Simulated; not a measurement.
The berkelium ion Bk18+, configuration [Xe] 4f14 5d10 6s1 (the NIST ground configuration). Method: scalar-relativistic Kohn-Sham, LDA (Slater exchange, Perdew-Wang correlation), spin-polarised, spherical densities, finite nucleus; open shells are filled with parallel spins first (spin-orbit coupling, left out, can overturn this in heavy ions); Fermi nuclear charge, rms radius 5.82 fm (estimated from 0.836 A^(1/3) + 0.57 fm); computed with a radial shooting solver on a logarithmic mesh with Libxc functionals.

Local quantities along the radius. ELF = 1/(1 + alpha^2) is the electron localisation function; alpha = (tau - tau_W)/tau_unif compares the Pauli kinetic energy density with that of the uniform gas (summed over spins). tau is taken from the large components.

```
   r/bohr * ELF (the largest magnitude, 1, reaches the edge; | marks zero)
0.0009054 |                                                      *
 0.001188 |                                                      *
 0.001572 |                                                      *
 0.002081 |                                                      *
 0.002753 |                                                      *
 0.003642 |                                                      *
 0.004819 |                                                     *
 0.006326 |                                                    *
  0.00837 |                                                 *
  0.01107 |                                     *
  0.01465 |                     *
  0.01939 |                  *
  0.02565 |                             *
  0.03367 |                                       *
  0.04455 |                                      *
  0.05895 |                       *
  0.07799 |                     *
   0.1032 |                                   *
   0.1365 |                                  *
   0.1792 |                 *
   0.2371 |                              *
   0.3138 |                                      *
   0.4151 |                     *
   0.5493 |                       *
    0.721 |                                      *
    0.954 |                             *
    1.262 |             *
     1.67 |      *
     2.21 |*
```

On this mesh the ELF has minima near r = 0.017, 0.068, 0.18, 0.48 bohr, which separate the shells, and maxima near 0.039 (0.74), 0.12 (0.70), 0.31 (0.71), 0.72 (0.71).

The run behind this took 20 s of wall time on one thread (processor not recorded).
